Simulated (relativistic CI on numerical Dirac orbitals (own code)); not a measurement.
Calculated at this level of theory: Dirac-Coulomb-Breit CI, separate exchange-only KLI orbitals for each configuration, model QED (radiative potential, 1s self-energy scaled to tabulated hydrogen-like ionisation energies), unscaled Slater integrals (own radial code, finite nucleus).

The strongest absorption lines from the ground level of an ion, among the configurations computed and to levels below about 3500 eV (vacuum wavelength in nm, gf): 0.36939 (0.45), 0.36957 (0.44), 1.1409 (1.5), 1.1445 (0.38), 1.2036 (0.37), 2.3128 (0.4), 2.3454 (1.1), 2.3806 (0.63).

**Question.** Which ion is it?
A. W⁵⁵⁺
B. Hg⁶¹⁺
C. Rn⁶⁹⁺
D. Rn⁶⁷⁺

**Answer.** D. Rn⁶⁷⁺ has 19 electrons and the ground level 3s²3p⁶3d ²D3/2; the strongest line goes to 3s²3p⁵3d² ²D°3/2. The pattern of lines fixes the number of electrons, and along that sequence the line energies rise steadily with the charge (about as its square where n changes within one kind of shell, about linearly where n is kept but much faster in heavy ions where fine structure, which grows about as Z⁴, sets the gap, and irregularly where shells cross), which fixes Z. Configurations outside the model, such as inner-shell arrays, can give stronger lines. At this charge energies of transitions that change n are usually good to better than 1 %, and those within a shell (Δn = 0) to a few per cent.

LS names give the leading component of a level, which can be under half, so a name can repeat, a term be missing and a line seem to break the LS rules.

The run behind this took 0.48 s of wall time on one thread of Intel Xeon Platinum 8488C (Sapphire Rapids). The host was shared with other jobs.
